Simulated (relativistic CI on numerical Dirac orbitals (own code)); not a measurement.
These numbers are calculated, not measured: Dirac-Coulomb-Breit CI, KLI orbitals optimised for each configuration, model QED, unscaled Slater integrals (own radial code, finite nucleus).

The strongest absorption lines from the ground level of an ion, among the configurations computed and to levels below about 345 eV (vacuum wavelength in Å, gf): 36.854 (7.7), 36.963 (0.73), 37.027 (3.7), 37.048 (0.63), 37.169 (7), 37.219 (0.76), 46.080 (0.57), 46.606 (0.56).

(1) Which ion is it?
A. Fr⁴⁶⁺
B. Fr⁴⁴⁺
C. Au³⁸⁺
D. Fr⁴⁸⁺

Answers

(1) A. Fr⁴⁶⁺ has 41 electrons and the ground level 4s²4p⁶4d⁵ ²D5/2; the strongest line goes to 4s²4p⁶4d⁴4f ²D°5/2. The pattern of lines fixes the number of electrons, and along that sequence the line energies rise steadily with the charge (about as its square where n changes within one kind of shell, about linearly where n is kept but much faster in heavy ions where fine structure, which grows about as Z⁴, sets the gap, and irregularly where shells cross), which fixes Z. Configurations outside the model, such as inner-shell arrays, can give stronger lines. At this charge energies of transitions that change n are usually good to better than 1 %, and those within a shell (Δn = 0) to a few per cent.

LS names give the leading component of a level, which can be under half, so a name can repeat, a term be missing and a line seem to break the LS rules.

Timing: the run behind this needed 1.8 s (wall time) on one thread of Intel Xeon Platinum 8259CL (Skylake/Cascade Lake). The host was shared with other jobs, which can slow a run.
